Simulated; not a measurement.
Reaction (hydrogenolysis of the Si–N bond): `N[Si@H]1O[Si@@H]1[SiH3]` + H₂ → `[SiH3][SiH]1O[SiH2]1` + NH₃

Computed with an electronic-structure code on PBE0-D4/def2-TZVP structures; ΔE is electronic, products minus reactants. CCSD(T)/CBS is the MP2 limit (def2-TZVPP, def2-QZVPP) plus CCSD(T) − MP2 in def2-TZVPP, frozen cores. This one scheme is used for every species. One conformer a species, not always the lowest. Close contacts that the SMILES don't draw, and that count in the energies: H···Si 1.61 Å in `N[Si@H]1O[Si@@H]1[SiH3]`.

```tsv
species	CCSD(T)/CBS(def2) energy (Eh)
`N[Si@H]1O[Si@@H]1[SiH3]`	-1001.36722
H₂	-1.17544
`[SiH3][SiH]1O[SiH2]1`	-946.02874
NH₃	-56.50880
```

Q: Work out ΔE.

A: ΔE = (-946.02874) + (-56.50880) − (-1001.36722) − (-1.17544) = 0.00512 Eh = +0.14 eV.

Largest T1 diagnostic among the species: 0.015.

The D4 term adds +0.14 eV with B3LYP and +0.07 eV with PBE0; it sums over pairs of atoms, weighted by their polarisabilities, and B3LYP, whose exchange is more repulsive, gets the larger term. In def2-TZVPP, CCSD(T) changes the Hartree–Fock value by +0.18 eV (the triples alone add +0.03 eV) and MP2 changes it by +0.18 eV.

B3LYP here is the variant with VWN-RPA as its local correlation; programs differ in this.

Wall times of runs on species here (2 to 12 atoms): PBE0-D4/def2-TZVPP single point (4 runs), 0.05 to 5.5 s each; CCSD(T)/def2-TZVPP single point (4 runs), 0.1 s to 7.5 min each. They ran on 2 to 4 threads of various AMD EPYC and Arm Neoverse processors (where recorded). Some hosts were shared with other jobs. The program was a development build.
